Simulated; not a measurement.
Calculated with an electronic-structure code (gas phase, PBE0-D4/def2-TZVP geometries, no zero-point term in ΔE). CBS: MP2 limit from def2 TZ/QZ plus the TZ coupled-cluster correction, frozen cores. Functionals use def2-TZVPP. B3LYP here is the variant with VWN-RPA as its local correlation; programs differ in this. Scalar relativity is left out up to krypton. One conformer a species, not always the lowest.

Reaction (formal exchange of groups at a Zn–C bond): `O=C[CH2][ZnH]` + `CB(C)S` → `C[B](C)[ZnH]` + `O=CCS`

`O=C[CH2][ZnH]`:

```xyz
8

O     1.338    1.620    0.102
C     0.334    1.067    0.483
C     0.118   -0.386    0.515
Zn   -0.586   -0.951   -1.237
H    -0.537    1.677    0.819
H     1.062   -0.925    0.637
H    -0.607   -0.678    1.279
H    -1.123   -1.424   -2.598
```

`CB(C)S`:

Z-matrix (Å, degrees):
```
C
B 1 1.567
H 1 1.094 2 111.4
H 1 1.098 2 108.1 3 -115.7
H 1 1.091 2 115.1 3 124.3
C 2 1.568 1 121.3 3 40.5
S 2 1.796 1 122.3 3 -140.4
H 6 1.095 2 110.6 1 47.8
H 6 1.091 2 115.2 1 171.3
H 6 1.097 2 108.8 1 -67.8
H 7 1.344 2 99.1 1 2.1
```

`C[B](C)[ZnH]`:

Cartesian coordinates in Å:
```
C -0.078 -0.698 1.317
B -0.151 0.098 -0.030
C 1.180 0.604 -0.684
Zn -1.982 0.328 -1.033
H -0.955 -0.606 1.963
H -0.058 -1.760 1.020
H 0.828 -0.521 1.907
H 1.452 -0.169 -1.422
H 2.026 0.694 0.006
H 1.088 1.524 -1.266
H -3.350 0.507 -1.777
```

`O=CCS`:

Cartesian coordinates in Å:
```
O -1.604 -0.654 0.058
C -0.548 -0.529 0.611
C 0.639 0.214 0.070
S 0.393 0.937 -1.560
H -0.374 -0.976 1.611
H 0.895 0.986 0.804
H 1.481 -0.488 0.059
H -0.881 0.509 -1.653
```

```
             level  ΔE (kcal/mol)  difference from CCSD(T)/CBS
            PBE-D4           43.5                         -1.1
           ωB97X-V           43.8                         -0.8
           ωB97M-V           44.0                         -0.6
            B2PLYP           45.4                          0.8
               PBE           43.4                         -1.2
            r2SCAN           46.0                          1.4
             B3LYP           44.2                         -0.4
     HF/def2-TZVPP           45.6                          1.0
    MP2/def2-TZVPP           47.4                          2.8
   CCSD/def2-TZVPP           45.1                          0.5
CCSD(T)/def2-TZVPP           45.2                          0.6
    MP2/def2-QZVPP           47.1                          2.5
SCS-MP2/def2-QZVPP           45.6                          1.0
      HF/CBS(def2)           45.6                          1.0
     MP2/CBS(def2)           46.8                          2.2
    CCSD/CBS(def2)           44.4                         -0.2
       CCSD(T)/CBS           44.6                            0
```

Largest T1 diagnostic among the species: 0.016.

From PBE to PBE0 (25 % exact exchange), in def2-TZVPP and without D4, ΔE moves by +1.0 kcal/mol.

Wall times of runs on species here (8 to 11 atoms): PBE-D4/def2-TZVPP single point (4 runs), 1.1 to 3.6 s each on 2 to 4 threads; wB97X-V/def2-TZVPP single point (4 runs), 2.6 to 11 s each on 2 to 4 threads; B97M-V/def2-TZVPP single point (3 runs), 4 to 12 s each on 2 to 4 threads; PBE0-D4/def2-TZVP relaxation (4 runs), 11 to 45 s each on 2 to 4 threads; MP2/def2-QZVPP single point (2 runs), 11 to 30 s each on 2 threads; PBE0-D4/def2-TZVP vibrational analysis (3 runs), 55 s to 2.7 min each on 2 to 4 threads. They ran on various AMD EPYC, Arm Neoverse and Intel Xeon processors (where recorded). Some hosts were shared, so the times are rough. The program was a development build.
